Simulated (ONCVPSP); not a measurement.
# Building the ONCV potential for V (Z = 23) (PBE, scalar-relativistic).

- Element: V
- Generator: ONCVPSP 4.0.1
- Type: optimised norm-conserving Vanderbilt (ONCV)
- Functional: PBE
- Relativity: scalar-relativistic
- Frozen core: [Ar]
- Valence charge: 5
- Reference configuration: 3d3 4s2
- Partial waves: 4s: rc 2.10 bohr, ncon 4, nbas 9, qcut 2.5 1/bohr, 2 projectors, debl 1.2 Ha; p scattering state at 0.14 Ha: rc 1.90 bohr, ncon 5, nbas 8, qcut 4.5 1/bohr, 3 projectors, debl 0.7 Ha; 3d: rc 1.25 bohr, ncon 3, nbas 7, qcut 12.4 1/bohr, 2 projectors, debl 1 Ha; f scattering state at 0.27 Ha: rc 1.85 bohr, ncon 5, nbas 9, qcut 6.3 1/bohr, 2 projectors, debl 3.5 Ha
- Local potential: polynomial inside 1.20 bohr (lpopt 5, dvloc0 0 Ha)
- Core correction: Teter function, fcfact 2.75, rcfact 1.65

All-electron outer shells of the reference configuration (PBE, scalar-relativistic, ld1.x):

| shell | level (eV) | outermost node (bohr) | outermost maximum (bohr) |
| --- | --- | --- | --- |
| 3p | -44.04 | 0.35 | 0.84 |
| 3d | -5.16 | – | 0.90 |
| 4s | -4.70 | 1.17 | 2.76 |

Is a potential produced?

No. ONCVPSP 4.0.1 stopped with "optimize: ERROR ps0norm > uunorm, code will stop": the continuity conditions at rc already need more norm inside rc than the all-electron wave has, so norm conservation cannot be met. It happened in the s channel.

Run time: the ONCVPSP run behind this lasted 0.62 s of wall time on one thread (processor not recorded).
